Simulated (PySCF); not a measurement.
C₈H₂₄BN₄ (charge -1).
Structure used (PBE0-D3(BJ)/def2-SVP), in Å, numbered top down from 1:
```
atom  x, y, z in Å
C1     1.5951    2.4673    1.2019
N2     1.5528    1.1977    0.5515
C3     2.7140    0.4285    0.8628
B4     0.1864    0.4491    0.4368
N5     0.4037   -0.7522   -0.5389
C6     1.0941   -0.5295   -1.7679
C7    -0.6736   -1.6704   -0.7221
N8    -0.8688    1.4951   -0.0461
C9    -0.5624    2.2817   -1.1965
C10   -2.2537    1.1539   -0.0171
N11   -0.3423   -0.1448    1.7823
C12   -0.7420    0.7626    2.8084
C13    0.2987   -1.2916    2.3383
H14    2.4235    3.1089    0.8199
H15    1.7562    2.3994    2.3075
H16    0.6470    3.0026    1.0482
H17    2.6251   -0.5810    0.4355
H18    2.8864    0.3051    1.9618
H19    3.6464    0.8922    0.4645
H20    1.6123   -1.4475   -2.1322
H21    0.4246   -0.2124   -2.6070
H22    1.8467    0.2623   -1.6415
H23   -1.2559   -1.7630    0.2064
H24   -1.3886   -1.3655   -1.5274
H25   -0.3169   -2.6871   -1.0093
H26   -0.8730    1.8043   -2.1601
H27    0.5218    2.4562   -1.2585
H28   -1.0716    3.2738   -1.1782
H29   -2.4535    0.4541    0.8073
H30   -2.9060    2.0483    0.1204
H31   -2.6148    0.6640   -0.9566
H32    0.0948    1.0666    3.4872
H33   -1.5234    0.3288    3.4756
H34   -1.1468    1.6834    2.3639
H35    1.1498   -1.0423    3.0213
H36   -0.3996   -1.9116    2.9484
H37    0.7061   -1.9233    1.5355
```

Computed at PBE0/pcSseg-1 (PySCF, non-relativistic), with Q(14N) = 0.02044 b, Q(11B) = 0.04059 b: N2, 14N (I = 1): χzz = -5.818 MHz, η = 0.432; B4, 11B (I = 3/2): χzz = -0.165 MHz, η = 0.007.

Problem. Where would the pure quadrupole (NQR) lines of 14N at N2 fall for the rigid, isolated species?

Solution. From ν± = (3/4)|χ|(1 ± η/3) and ν0 = |χ|η/2: ν+ 4.991 MHz, ν− 3.735 MHz, ν0 1.256 MHz (boron-bound nitrogen).

Problem. Where would the pure quadrupole (NQR) lines of 11B at B4 fall for the rigid, isolated species?

Solution. From ν = (|χ|/2)√(1 + η²/3): ν = 0.083 MHz (four-coordinate boron).

In a crystal, neighbours and librations shift these lines. The pcSseg-1 basis has no diffuse functions, a weakness for an anion. The basis is small and wasn't made for field gradients, so the couplings can be 20 % off.

The run behind these numbers computed NMR shieldings as well. On an Intel Xeon at 2.80 GHz with 2 threads, shared host with 64 logical CPUs at a one-minute load of 9.3, this took 1.8 min wall, 4.1 min CPU (grids of density and orbitals included) and 2.7 GiB of memory at its peak.

One conformer stands for the species.
